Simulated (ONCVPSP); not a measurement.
Ra: ONCV pseudisation with LDA (Perdew-Zunger), scalar-relativistic reference atom.

Input for ONCVPSP 4.0.1:

```
# ATOM AND REFERENCE CONFIGURATION
# atsym  z   nc   nv     iexc    psfile
  Ra 88.00   13    3        3      upf
#
#   n    l    f
    1    0    2.00
    2    0    2.00
    2    1    6.00
    3    0    2.00
    3    1    6.00
    3    2   10.00
    4    0    2.00
    4    1    6.00
    4    2   10.00
    4    3   14.00
    5    0    2.00
    5    1    6.00
    5    2   10.00
    6    0    2.00
    6    1    6.00
    7    0    2.00
#
# PSEUDOPOTENTIAL AND OPTIMIZATION
# lmax
    2
#
#   l,   rc,      ep,       ncon, nbas, qcut
    0    2.50    0.00    4    7    5.20
    1    2.55    0.00    3    6    4.40
    2    1.95    0.42    4    7    5.00
#
# LOCAL POTENTIAL
# lloc, lpopt,  rc(5),   dvloc0
    2    5    1.95    0.00
#
# VANDERBILT-KLEINMAN-BYLANDER PROJECTORs
# l, nproj, debl
    0    2    0.90
    1    1    2.30
    2    0    3.10
#
# MODEL CORE CHARGE
# icmod, fcfact, rcfact
    3    5.00    1.45
#
# LOG DERIVATIVE ANALYSIS
# epsh1, epsh2, depsh
   -3.00    5.00    0.02
#
# OUTPUT GRID
# rlmax, drl
    6.00    0.01
#
# TEST CONFIGURATIONS
# ncnf
    4
# nvcnf
#   n    l    f
    3
    6    0    2.00
    6    1    6.00
    7    0    1.00
#
    3
    6    0    2.00
    6    1    6.00
    7    0    0.00
#
    3
    6    0    2.00
    6    1    6.00
    7    0    1.50
#
    4
    6    0    2.00
    6    1    6.00
    7    0    1.00
    6    2    1.00
#
```

Command:

```bash
oncvpsp.x < Ra.dat > Ra.out
```

Output (shortened: citation, most of the input echo, consistency checks and plot data are left out):

```
ONCVPSP  (Optimized Norm-Conservinng Vanderbilt PSeudopotential)
scalar-relativistic version 4.0.1

#   n    l    f        energy (Ha)
    1    0    2.00    -3.8280016E+03
    2    0    2.00    -7.0354393E+02
    2    1    6.00    -5.9274654E+02
    3    0    2.00    -1.7450335E+02
    3    1    6.00    -1.4339651E+02
    3    2   10.00    -1.1457919E+02
    4    0    2.00    -4.2780260E+01
    4    1    6.00    -3.2605075E+01
    4    2   10.00    -2.1757880E+01
    4    3   14.00    -1.0025264E+01
    5    0    2.00    -8.9136851E+00
    5    1    6.00    -5.8652438E+00
    5    2   10.00    -2.5448541E+00
    6    0    2.00    -1.2929681E+00
    6    1    6.00    -6.1379486E-01
    7    0    2.00    -1.2586463E-01

Reference configufation results
  iterations    23
  all-electron total energy (Ha)   -2.49615409D+04

Begin loop to  construct optimized pseudo wave functions
and semi-local pseudopoentials for all angular momenta

Calculating optimized projector #   1

 for l=   0

    Fraction of norm inside rc  0.927224
    Optimizing pswf for qcut=   5.20 a_B^-1,  ecut=  13.54 Ha
    Residual kinetic energy error=  6.55D-07 Ha

    Energy error per electron        Cutoff
         Ha          eV             Ha
         0.01000     0.27211        6.74
         0.00100     0.02721        8.93
         0.00010     0.00272       10.63
         0.00001     0.00027       11.96

Calculating optimized projector #   2

 for l=   0

    Fraction of norm inside rc  0.057378
    Optimizing pswf for qcut=   5.20 a_B^-1,  ecut=  13.54 Ha
    Residual kinetic energy error=  7.33D-07 Ha

    Energy error per electron        Cutoff
         Ha          eV             Ha
         0.01000     0.27211        5.16
         0.00100     0.02721        8.15
         0.00010     0.00272       10.28
         0.00001     0.00027       11.85

Calculating optimized projector #   1

 for l=   1

    Fraction of norm inside rc  0.768512
    Optimizing pswf for qcut=   4.41 a_B^-1,  ecut=   9.71 Ha
    Residual kinetic energy error=  1.74D-05 Ha

    Energy error per electron        Cutoff
         Ha          eV             Ha
         0.01000     0.27211        2.71
         0.00100     0.02721        6.48
         0.00010     0.00272        8.53
         0.00001     0.00027       14.32

   Wellstate for l =  2  n =  7
     eigenvalue =   0.4200
     asymptotic potential =   0.9200
     half-point radius =  6.7875

Calculating optimized projector #   1

 for l=   2

    Fraction of norm inside rc  0.081905
    Optimizing pswf for qcut=   5.00 a_B^-1,  ecut=  12.48 Ha
    Residual kinetic energy error=  1.61D-03 Ha

    Energy error per electron        Cutoff
         Ha          eV             Ha
         0.01000     0.27211        2.84
         0.00100     0.02721       19.14
         0.00010     0.00272       43.57
         0.00001     0.00027       58.95

Construct Vanderbilt / Kleinmman-Bylander projectors

B matrix Hermiticity error, ll=   0
   1   2    8.4810E-05

  Orthonormal projector coefficients  7.1572E+00 -1.4152E+00

Model core correction analysis
  based on d2Exc/dn_idn_j

d2excae - all-electron derivatives

   -2.051837D-02   -1.686098D-02   -1.768851D-03
   -1.686046D-02   -1.843335D-02   -4.025528D-03
   -1.768690D-03   -4.024795D-03   -2.130770D-02

d2excps - pseudofunction derivatives with no core correction

   -3.446143D-02   -2.437039D-02   -2.982638D-03
   -2.437161D-02   -2.243343D-02   -4.653733D-03
   -2.982882D-03   -4.653088D-03   -2.142890D-02

rms 2nd derivative error    6.027434E-03

rmatch, rhocmatch    1.4571    2.1739

Teter function model core charge with specified parameters

d2excps - pseudofunction derivatives with core correction

   -2.043165D-02   -1.621611D-02   -1.906092D-03
   -1.621648D-02   -1.693598D-02   -4.092298D-03
   -1.905967D-03   -4.091550D-03   -2.131550D-02

rms 2nd derivative error    5.894314E-04

Pseudoatom total energy  -24.652939

Diagnostic tests using Vanderbilt-Kleinman-Bylander pseudopotentials
  1 or more projectors used as specified by nproj input data

   l    rcore       rmatch      e in        delta e   norm test  slope test

   0   2.5113049   2.5875535  -1.2929681  -0.0000004   1.0001157   1.0001131
   0   2.5113049   2.5875535  -0.1258646   0.0000010   1.0000227   1.0000205

   1   2.5567801   2.6344095  -0.6137949   0.0000097   1.0000047   1.0000310

   2   1.9533688   2.0126773   0.4200000   0.0000088   1.0000025   1.0000025

 Testing for bound ghosts
   n   l    E NL Schr. Eq   E Basis Diag.   E Cutoff

   1   0       -1.292968       -1.287179     30.16
   2   0       -0.125864       -0.102044     30.16

   2   1       -0.613785       -0.606868     15.22

 Testing for highly-localized positive-energy ghosts
       l    <radius>/rc     E Basis Diag.   E Cutoff

       0        0.173885        2.182936     30.16  WARNING - GHOST(+)

Test configuration 0

   n   l     f        eae           eps        diff
   1   0  2.0000-3828.00160582
   2   0  2.0000 -703.54393300
   2   1  6.0000 -592.74653583
   3   0  2.0000 -174.50335451
   3   1  6.0000 -143.39650818
   3   2 10.0000 -114.57919440
   4   0  2.0000  -42.78026029
   4   1  6.0000  -32.60507498
   4   2 10.0000  -21.75788021
   4   3 14.0000  -10.02526438
   5   0  2.0000   -8.91368513
   5   1  6.0000   -5.86524381
   5   2 10.0000   -2.54485414
   6   0  2.0000   -1.29296806   -1.29296848   -4.19D-07
   6   1  6.0000   -0.61379486   -0.61378512    9.75D-06
   7   0  2.0000   -0.12586463   -0.12586360    1.03D-06

    Total energies and differences
      AE_ref= -2.49615409D+04  AE_tst= -2.49615409D+04  dif=  0.00D+00
      PS_ref= -2.46529393D+01  PS_tst= -2.46529393D+01  dif=  3.91D-14
      PSP excitation error= -3.91D-14

Test configuration 1

   n   l     f        eae           eps        diff
   1   0  2.0000-3828.21543532
   2   0  2.0000 -703.75762067
   2   1  6.0000 -592.96021052
   3   0  2.0000 -174.71700821
   3   1  6.0000 -143.61015713
   3   2 10.0000 -114.79284643
   4   0  2.0000  -42.99382599
   4   1  6.0000  -32.81862246
   4   2 10.0000  -21.97141240
   4   3 14.0000  -10.23878870
   5   0  2.0000   -9.12686862
   5   1  6.0000   -6.07828986
   5   2 10.0000   -2.75759930
   6   0  2.0000   -1.50412989   -1.50382998    3.00D-04
   6   1  6.0000   -0.82225474   -0.82201684    2.38D-04
   7   0  1.0000   -0.29252125   -0.29251091    1.03D-05

    Total energies and differences
      AE_ref= -2.49615409D+04  AE_tst= -2.49613335D+04  dif=  2.07D-01
      PS_ref= -2.46529393D+01  PS_tst= -2.44454161D+01  dif=  2.08D-01
      PSP excitation error= -2.97D-05

Test configuration 2

   n   l     f        eae           eps        diff
   1   0  2.0000-3828.46437233
   2   0  2.0000 -704.00627738
   2   1  6.0000 -593.20884401
   3   0  2.0000 -174.96558893
   3   1  6.0000 -143.85872878
   3   2 10.0000 -115.04142473
   4   0  2.0000  -43.24222927
   4   1  6.0000  -33.06698999
   4   2 10.0000  -22.21975010
   4   3 14.0000  -10.48711084
   5   0  2.0000   -9.37452658
   5   1  6.0000   -6.32568434
   5   2 10.0000   -3.00442513
   6   0  2.0000   -1.74787888   -1.74694337    9.36D-04
   6   1  6.0000   -1.06083507   -1.06012498    7.10D-04

    Total energies and differences
      AE_ref= -2.49615409D+04  AE_tst= -2.49609529D+04  dif=  5.88D-01
      PS_ref= -2.46529393D+01  PS_tst= -2.40648004D+01  dif=  5.88D-01
      PSP excitation error= -7.14D-05

Test configuration 3

   n   l     f        eae           eps        diff
   1   0  2.0000-3828.10351719
   2   0  2.0000 -703.64579089
   2   1  6.0000 -592.84838822
   3   0  2.0000 -174.60520101
   3   1  6.0000 -143.49835279
   3   2 10.0000 -114.68104016
   4   0  2.0000  -42.88207364
   4   1  6.0000  -32.70688130
   4   2 10.0000  -21.85968064
   4   3 14.0000  -10.12706183
   5   0  2.0000   -9.01535104
   5   1  6.0000   -5.96685626
   5   2 10.0000   -2.64634929
   6   0  2.0000   -1.39385145   -1.39373399    1.17D-04
   6   1  6.0000   -0.71359120   -0.71349147    9.97D-05
   7   0  1.5000   -0.20669369   -0.20669024    3.45D-06

    Total energies and differences
      AE_ref= -2.49615409D+04  AE_tst= -2.49614581D+04  dif=  8.29D-02
      PS_ref= -2.46529393D+01  PS_tst= -2.45700488D+01  dif=  8.29D-02
      PSP excitation error= -1.23D-05

Test configuration 4

   n   l     f        eae           eps        diff
   1   0  2.0000-3827.98588163
   2   0  2.0000 -703.52697894
   2   1  6.0000 -592.72960953
   3   0  2.0000 -174.48652582
   3   1  6.0000 -143.37968336
   3   2 10.0000 -114.56227286
   4   0  2.0000  -42.76351185
   4   1  6.0000  -32.58832187
   4   2 10.0000  -21.74109735
   4   3 14.0000  -10.00848459
   5   0  2.0000   -8.89675009
   5   1  6.0000   -5.84824779
   5   2 10.0000   -2.52758937
   6   0  2.0000   -1.27534282   -1.27540683   -6.40D-05
   6   1  6.0000   -0.59802084   -0.59734503    6.76D-04
   7   0  1.0000   -0.12040589   -0.11997027    4.36D-04
   6   2  1.0000   -0.04577604   -0.04652158   -7.46D-04

    Total energies and differences
      AE_ref= -2.49615409D+04  AE_tst= -2.49614671D+04  dif=  7.38D-02
      PS_ref= -2.46529393D+01  PS_tst= -2.45803553D+01  dif=  7.26D-02
      PSP excitation error=  1.24D-03
```

The run took about 2.7 s on one core of a shared server CPU.
